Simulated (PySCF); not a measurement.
Al(F)(OH)2(HOMe) (CH6AlFO3), SMILES CO.[Al]([OH])([OH])[F] (of its parts, which are bonded in the computed structure), neutral, multiplicity 1.

Coordinates come from a PBE0-D3(BJ)/def2-SVP optimisation. Other conformers were not sampled.

Calculation: TDA-B3LYP/def2-SVPD in PySCF.

Vertical excitations. 

List the lowest excited states. (An estimate is asked for; the answer gives what the named calculation found.)


```csv
state,energy (eV),λ (nm),f,main pairs
S1,6.62,187,0.013,HOMO→LUMO 97 %
S2,7.09,175,0.057,HOMO−1→LUMO 94 %
S3,7.27,170,0.038,HOMO−2→LUMO 94 %
S4,7.65,162,0.089,HOMO−3→LUMO 91 %
S5,7.70,161,0.012,"HOMO→LUMO+1 75 %, HOMO→LUMO+2 14 %"
S6,7.90,157,0.016,"HOMO→LUMO+2 62 %, HOMO→LUMO+1 13 %"
S7,8.12,153,0.003,"HOMO−1→LUMO+1 66 %, HOMO→LUMO+2 13 %"
S8,8.28,150,0.005,"HOMO−4→LUMO 61 %, HOMO−2→LUMO+1 21 %"
S9,8.33,149,0.015,"HOMO−4→LUMO 30 %, HOMO−2→LUMO+1 30 %, HOMO−1→LUMO+2 16 %, HOMO−2→LUMO+2 14 %"
S10,8.35,148,0.002,"HOMO−1→LUMO+2 39 %, HOMO→LUMO+3 28 %, HOMO−2→LUMO+1 13 %, HOMO−2→LUMO+2 8 %"
T1,6.43,193,0,HOMO→LUMO 91 %
T2,6.82,182,0,HOMO−1→LUMO 84 %
T3,7.05,176,0,HOMO−2→LUMO 89 %
T4,7.36,169,0,HOMO−3→LUMO 81 %
```
Triplets are in the Tamm–Dancoff approximation.
